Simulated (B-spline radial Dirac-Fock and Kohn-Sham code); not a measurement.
## Two-hole binding energies of Md⁵⁺

System: Md⁵⁺, [Rn] 5f10.

Model: Dirac-Fock ΔSCF + Breit + QED. Program: a radial finite-basis atomic code. U is the two-hole binding energy less the two single-hole energies, the effective repulsion of the holes after relaxation. Each two-hole energy is an average over J within one jj subconfiguration.

```
          holes  E(a) (eV)  E(b) (eV)  E(ab) (eV)  U (eV)
   2p1/2⁻¹ 3s⁻¹    27516.7     7526.6     35204.5   161.2
2p1/2⁻¹ 3p3/2⁻¹    27516.7     5642.6     33309.9   150.5
2p1/2⁻¹ 3d3/2⁻¹    27516.7     4971.5     32649.7   161.4
2p1/2⁻¹ 3d5/2⁻¹    27516.7     4698.8           ?       ?
2p3/2⁻¹ 3d3/2⁻¹    21434.5     4971.5     26568.6   162.5
2p3/2⁻¹ 3d5/2⁻¹    21434.5     4698.8     26281.4   148.0
3p1/2⁻¹ 3p3/2⁻¹     7088.9     5642.6     12836.4   104.9
        3d3/2⁻²     4971.5     4971.5     10063.4   120.4
3d3/2⁻¹ 3d5/2⁻¹     4971.5     4698.8      9788.9   118.6
4d3/2⁻¹ 4d5/2⁻¹     1189.5     1119.2      2353.6    44.9
4f5/2⁻¹ 4f7/2⁻¹      697.7      678.7      1424.1    47.7
        5p1/2⁻²      467.7      467.7       964.0    28.6
        5p3/2⁻²      365.1      365.1       755.1    24.9
        5d5/2⁻²      221.0      221.0       465.2    23.2
```

**Question.** Give the missing two-hole energy and U.

**Answer.** E(ab) = 32370.4 eV and U = 154.8 eV.

Run: 96 s of CPU time on 1 thread of Neoverse-N1 (shared host), peak memory 0.63 GiB.

Values without a named source are computed, but for edge energies of neutral atoms, which are taken from tables.
